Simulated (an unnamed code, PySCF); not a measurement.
Isomers of CH4OSi2. All species are isolated molecules in the gas phase. One relaxed conformer stands for each flexible species; it need not be the lowest. Strings in code marks are SMILES.

Quantity: electronic energy of isomers of CH4OSi2 relative to `O=[SiH]C=[SiH2]` (O–Si–C–Si torsion 0°), in kcal/mol. The restricted reference of `O=C[SiH]=[SiH2]`, `[SiH2]=[Si]1CO1`, `C=[SiH][SiH]=O` and `C1=[SiH][SiH2]O1` is unstable towards unrestricted orbitals.

Level 1: frozen-core MP2/cc-pVTZ // B3LYP-D3(BJ)/def2-TZVP (unnamed code)
Level 2: B3LYP/3-21G // B3LYP-D3(BJ)/def2-TZVP (PySCF)
Level 3: B3LYP/LANL2DZ // B3LYP-D3(BJ)/def2-TZVP (PySCF)
Level 4: M06-2X/6-31G* // B3LYP-D3(BJ)/def2-TZVP (PySCF)

```
species                                    level 2  level 3  level 4
-----------------------------------------  -------  -------  -------
`C=[SiH][SiH]=O` (C–Si–Si–O torsion 180°)     5.15     5.32     10.4
`[SiH3]C1=[SiH]O1`                            24.8     31.5     27.2
`O=C=[SiH][SiH3]`                            -2.48     4.64     1.96
`C1=[SiH][SiH2]O1`                            7.07     13.4     8.95
`O=C[SiH]=[SiH2]` (O–C–Si–Si torsion 21°)     17.0     14.9     28.2
`[SiH2]=[Si]1CO1`                             17.4     26.9     22.1
`O=[Si]1C[SiH2]1`                            -1.76     3.47     0.84
```

Question: What does level 1 give for each?

Answer: 
- `C=[SiH][SiH]=O` (C–Si–Si–O torsion 180°): 11.0
- `[SiH3]C1=[SiH]O1`: 41.7
- `O=C=[SiH][SiH3]`: 12.5
- `C1=[SiH][SiH2]O1`: 19.2
- `O=C[SiH]=[SiH2]` (O–C–Si–Si torsion 21°): 39.8
- `[SiH2]=[Si]1CO1`: 32.9
- `O=[Si]1C[SiH2]1`: 3.53
